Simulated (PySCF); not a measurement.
Molecule: `InChI=1S/C4H5NSe/c1-4-2-3-6-5-4/h2-3H,1H3`.

Molfile (atoms numbered from 1):
```
C4H5NSe
     RDKit          3D

 11 11  0  0  0  0  0  0  0  0999 V2000
   -1.7274   -0.0275    0.0126 C   0  0  0  0  0  0  0  0  0  0  0  0
   -0.2719    0.3046   -0.1033 C   0  0  0  0  0  0  0  0  0  0  0  0
    0.7729   -0.6392    0.2006 C   0  0  0  0  0  0  0  0  0  0  0  0
    2.0236   -0.1245    0.0268 C   0  0  0  0  0  0  0  0  0  0  0  0
    1.8827    1.6268   -0.5450 Se  0  0  0  0  0  2  0  0  0  0  0  0
    0.0808    1.5027   -0.4963 N   0  0  0  0  0  0  0  0  0  0  0  0
   -1.9842   -0.3099    1.0458 H   0  0  0  0  0  0  0  0  0  0  0  0
   -2.3308    0.8413   -0.2784 H   0  0  0  0  0  0  0  0  0  0  0  0
   -1.9891   -0.8777   -0.6370 H   0  0  0  0  0  0  0  0  0  0  0  0
    0.5783   -1.6603    0.5349 H   0  0  0  0  0  0  0  0  0  0  0  0
    2.9759   -0.6312    0.1873 H   0  0  0  0  0  0  0  0  0  0  0  0
  1  2  1  0
  2  3  1  0
  3  4  2  0
  4  5  1  0
  5  6  1  0
  6  2  2  0
  1  7  1  0
  1  8  1  0
  1  9  1  0
  3 10  1  0
  4 11  1  0
M  END
```

Geometry PBE0-D3(BJ)/def2-SVP throughout; GIAO in PySCF 2.14.0 with density-fitted response routines, gas phase, one conformer, non-relativistic; equivalent atoms averaged; basis pcSseg-1.

Question: How do the absolute shieldings σ depend on the functional? (ppm; last column core-seconds on shared hosts with different chips, so compare them loosely)

Answer: 
```csv
functional,kind,C2,C4,C3,C1,Se5,N6,H11,H10,H7/H8/H9,core-s
HF,Hartree–Fock,10.2,16.4,63.8,168.9,936.6,-109.7,22.55,24.88,28.99,5.9
LDA,LDA,6.8,15.5,47.6,158.6,582.8,-102.5,22.20,23.85,28.17,14
PBE,GGA,11.5,22.1,52.3,157.3,665.3,-93.0,22.65,24.28,28.55,17
BLYP,GGA,5.1,14.9,47.7,152.4,610.9,-104.0,22.89,24.56,28.74,18
BP86,GGA,10.8,21.0,52.0,156.7,651.7,-93.7,22.71,24.36,28.61,17
OPBE,GGA,23.6,35.2,61.8,162.5,733.5,-72.4,22.63,24.22,28.56,17
KT2,GGA,23.3,35.1,63.0,161.4,770.0,-69.9,22.72,24.32,28.54,22
KT3,GGA,24.0,36.1,63.6,160.2,763.7,-69.5,22.89,24.50,28.70,22
B97-D,GGA,14.2,24.2,55.7,156.3,640.5,-88.1,22.91,24.59,28.77,21
B3LYP,global hybrid,5.5,13.6,49.9,156.5,655.1,-110.9,22.74,24.56,28.75,14
PBE0,global hybrid,11.7,20.6,55.0,161.8,723.4,-101.0,22.51,24.32,28.60,12
mPW1PW91,global hybrid,10.5,19.1,54.0,160.8,710.2,-103.3,22.58,24.39,28.66,13
WP04,global hybrid,-2.4,5.1,42.6,148.4,555.8,-121.4,23.09,24.93,29.00,25
B97-2,global hybrid,14.2,23.4,57.2,161.0,709.3,-94.9,22.68,24.48,28.72,25
BHandHLYP,global hybrid,6.3,12.9,54.0,161.5,739.2,-116.5,22.59,24.60,28.78,25
CAM-B3LYP,range-separated hybrid,5.0,11.7,51.0,160.0,647.2,-113.4,22.57,24.50,28.71,36
wB97X-D,range-separated hybrid,9.8,17.6,54.6,161.6,692.7,-104.0,22.59,24.48,28.75,34
LC-wPBE,range-separated hybrid,9.8,16.4,55.2,165.7,678.5,-103.0,22.44,24.41,28.72,44
```

Question: Which nucleus moves most, in ppm?

Answer: Se5 (selenium bonded to C, N, in a 5-membered ring): from 555.8 ppm with WP04 to 936.6 ppm with HF. The smallest spread is 0.83 ppm, at H7/H8/H9. Proton shifts span only some 12 ppm, so a few tenths of a ppm matter as much there as several ppm in carbon.

Relativistic effects, spin–orbit coupling among them, are left out; they matter for Se and for the light atoms bonded to it.

Hardware for the timed runs behind this: one thread of various Arm Neoverse and Intel Xeon processors (where recorded). Some machines were shared with other jobs.
